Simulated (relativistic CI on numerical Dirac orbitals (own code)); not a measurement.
## Calculated levels, Cf LXV

Calculated at this level of theory: Dirac-Coulomb-Breit CI, separate exchange-only KLI orbitals for each configuration, model QED (radiative potential, 1s self-energy scaled to tabulated hydrogen-like ionisation energies), unscaled Slater integrals (own radial code, finite nucleus).

Configurations in the expansion (outside the closed core [Ar] 3d10): 4s²4p⁴, 4s²4p³4d, 4s4p⁵, 4p⁶, 4s²4p³4f, 4s4p⁴4d, 4s4p⁴4f, 4s²4p²4d4f, 4s4p³4d², 4p⁵4d, 4p⁵4f, 4s4p³4f², 4p⁴4d4f, 4s²4p³5s, 4s²4p²4f5s, 4s²4p³5p, 4s4p³4d5s, 4p⁵5s, 4s²4p³5d, 4s4p⁴5s, 4s²4p³5f, 4s²4p³5g, 4s4p⁴5p, 4p⁴4f5s, 4s4p⁴5d, 4s²4p³6s, 4s4p⁴5f, 4s²4p²4d², 4s²4p4d³, 4s²4p4d²4f, 4s4p²4d³, 4s4p²4d²4f, 4s²4p4d²5s, 4s²4p²4f², 4s²4p4d4f², 4s²4p4f³, 4s4p²4d4f², 4s4p²4f³, 4s²4p4f²5s, 4s²4p²5s², 4s²4p4d5s², 4s²4p4f5s², 4s4p²4d5s², 4s4p²4f5s². Double excitations out of closed p, d and f shells are left out; levels of such configurations are missing from the list, as are those of other unlisted configurations, and high levels can miss mixing partners. These lack a partner that the ground configuration has and come out too high: 4s²4p³5p, 4s²4p³5d, 4s4p⁴5s, 4s²4p³5f, 4s²4p³5g.

The lowest level is 4s²4p⁴ ³P2, with 67 % of that term; Hund's rules for 4s²4p⁴ give ³P with J = 2, in agreement.

```
No.  Configuration  Term  J   E (eV)   %  Next component (%)  Landé g  Lifetime (s)
  1         4s²4p⁴    ³P  2    0.000  67               32 ¹D    1.328              
  2         4s²4p⁴    ¹S  0   13.547  65               34 ³P               9.09e-02
  3       4s²4p³4d   ³D°  2  241.966  32              29 ³F°    1.045      2.82e-11
  4       4s²4p³4d   ³P°  0  246.595  64              24 ⁵D°               1.14e+00
  5       4s²4p³4d   ³D°  1  247.982  35              28 ³P°    1.091      1.19e-11
  6       4s²4p³4d   ³F°  3  248.304  28              22 ³G°    1.076      1.09e-10
  7       4s²4p³4d   ³F°  4  330.562  51              24 ⁵D°    1.246      2.97e-07
  8       4s²4p³4d   ³D°  2  337.680  34              29 ³P°    1.225      1.59e-12
  9       4s²4p³4d   ³D°  3  353.142  45              20 ¹F°    1.212      5.31e-13
 10       4s²4p³4d   ³D°  1  359.185  33              29 ³P°    1.062      8.45e-13
 11         4s²4p⁴    ³P  1  431.846  99                        1.491      1.11e-09
 12         4s²4p⁴    ¹D  2  438.115  67               32 ³P    1.150      1.74e-09
 13      4s²4p²4d²    ³F  2  491.214  40               22 ⁵G    0.769      9.63e-12
 14      4s²4p²4d²    ³P  0  506.080  59               26 ⁵D               7.54e-12
 15      4s²4p²4d²    ³F  3  584.863  31               19 ⁵G    1.070      1.42e-12
 16      4s²4p²4d²    ¹G  4  588.194  21               18 ³F    1.037      2.96e-12
 17      4s²4p²4d²    ³P  2  591.328  21               18 ³F    1.141      1.08e-12
 18      4s²4p²4d²    ³P  1  595.567  38               31 ⁵D    1.503      8.87e-13
 19          4s4p⁵   ³P°  2  605.301  93      3 4s²4p³4d ³P°    1.481      2.90e-13
 20       4s²4p³4f    ³F  3  612.239  30               30 ³G    0.981      8.36e-13
 21       4s²4p³4f    ³F  2  617.263  38               22 ³D    0.921      9.80e-13
 22       4s²4p³4f    ³D  1  619.893  58               24 ⁵F    0.480      1.13e-12
 23          4s4p⁵   ¹P°  1  624.462  53              32 ³P°    1.174      1.57e-13
 24       4s²4p³4f    ³G  4  624.976  25               18 ³F    1.088      5.75e-13
 25       4s²4p³4f    ³G  5  643.052  52               24 ⁵F    1.195      1.71e-12
 26       4s²4p³4f    ³F  3  643.264  33               32 ³D    1.149      1.93e-12
 27       4s²4p³4f    ³F  4  644.401  40               22 ¹G    1.144      1.64e-12
 28       4s²4p³4f    ¹D  2  654.495  27               26 ³D    1.054      1.88e-12
 29       4s²4p³4d   ³F°  2  666.661  44              29 ⁵D°    1.029      4.44e-11
 30       4s²4p³4d   ³D°  1  667.043  43              43 ⁵D°    1.012      1.62e-12
 31       4s²4p³4d   ⁵D°  0  668.076  54              23 ¹S°               1.42e-11
 32       4s²4p³4d   ³G°  3  672.638  35              28 ³F°    1.065      6.29e-12
 33       4s²4p³4d   ³G°  4  677.890  50              38 ¹G°    1.043      4.03e-09
 34       4s²4p³4d   ³F°  2  686.966  68              21 ¹D°    0.795      1.78e-12
 35      4s²4p²4d²    ³F  4  692.682  27               15 ³G    1.167      4.17e-13
 36      4s²4p²4d²    ³P  2  694.870  20               19 ³F    1.180      4.63e-13
 37       4s²4p³4d   ³D°  3  700.110  37              25 ¹F°    1.167      8.45e-14
 38       4s²4p³4d   ³D°  2  702.931  33              30 ³P°    1.249      6.95e-14
 39       4s²4p³4d   ³P°  1  705.801  38              36 ³S°    1.532      5.86e-14
 40      4s²4p²4d²    ³P  0  707.180  62               22 ¹S               4.66e-13
 41       4s²4p³4d   ³D°  1  715.805  46              34 ¹P°    0.847      6.81e-14
 42       4s²4p³4d   ³D°  3  753.059  54              26 ⁵D°    1.313      5.22e-11
 43       4s²4p³4d   ⁵D°  4  753.216  53              21 ³G°    1.301      1.43e-09
 44       4s²4p³4d   ³F°  4  761.891  70              27 ¹G°    1.175      2.65e-09
 45       4s²4p³4d   ³G°  5  764.174  99                        1.190      2.23e-09
 46       4s²4p³4d   ³D°  1  766.013  46              27 ¹P°    0.883      2.10e-12
 47       4s²4p³4d   ¹S°  0  766.958  54              44 ³P°               2.37e-12
 48       4s²4p³4d   ³P°  2  776.382  42              41 ³D°    1.286      4.72e-11
 49       4s²4p³4d   ¹F°  3  781.251  36              33 ³F°    1.113      6.16e-10
 50       4s²4p³4d   ³D°  2  788.080  46              23 ¹D°    1.098      5.36e-13
 51       4s²4p³4d   ³S°  1  788.994  40              29 ¹P°    1.342      4.59e-13
 52       4s²4p³4d   ¹F°  3  795.473  46              27 ³D°    1.100      4.13e-13
 53       4s²4p³4d   ³P°  2  796.363  47              34 ¹D°    1.257      3.38e-13
 54        4s4p⁴4d    ⁵D  2  836.244  33               24 ³D    1.407      8.73e-13
 55        4s4p⁴4d    ⁵P  1  839.062  38               21 ⁵D    1.748      6.62e-13
 56        4s4p⁴4d    ⁵D  3  843.149  33               19 ³F    1.306      6.23e-13
 57        4s4p⁴4d    ³F  4  848.880  38               26 ⁵F    1.220      4.93e-13
 58     4s²4p²4d4f   ³H°  4  848.887  41              23 ⁵I°    0.825      1.30e-11
 59     4s²4p²4d4f   ³F°  2  853.740  38              18 ⁵G°    0.817      1.65e-12
 60        4s4p⁴4d    ³D  1  860.478  61               10 ⁵P    0.871      2.47e-13
 61     4s²4p²4d4f   ³G°  3  864.807  39              21 ⁵H°    0.812      6.38e-13
 62        4s4p⁴4d    ³P  0  868.894  65               14 ⁵D               2.13e-13
 63        4s4p⁴4d    ³D  2  870.763  43               23 ¹D    1.110      2.54e-13
 64        4s4p⁴4d    ³G  3  873.659  28               28 ³F    0.986      1.22e-13
 65     4s²4p²4d4f   ³D°  1  873.858  36              18 ³P°    0.872      9.04e-13
 66        4s4p⁴4d    ³D  1  874.096  39               20 ³P    0.748      1.64e-13
 67        4s4p⁴4d    ³F  2  874.760  28               27 ³D    1.012      1.35e-13
 68         4s²4p⁴    ³P  0  875.394  61               33 ¹S               4.23e-12
 69     4s²4p²4d4f   ³G°  4  884.616  22              19 ³F°    1.060      2.05e-12
 70     4s²4p²4d4f   ³F°  3  889.605  25              20 ³D°    1.144      1.87e-12
```

Energies count from the lowest computed level; ° marks odd parity; lifetimes are radiative, by E1, M1, E2, M2, E3 decay to levels of this space only.

The mean weight of the leading LS term, summed over parents, in these 70 levels is 45 %, and that of the leading jj configuration (from the same eigenvectors) 95 %, so jj coupling describes them better and the LS labels are nominal.

At this charge energies of transitions that change n are usually good to better than 1 %, and those within a shell (Δn = 0) to a few per cent.

LS names give the leading component of a level, which can be under half, so a name can repeat, a term be missing and a line seem to break the LS rules.

Cost: the calculation behind this needed 22 s on one thread of Arm Neoverse V2. The host was shared with other jobs.
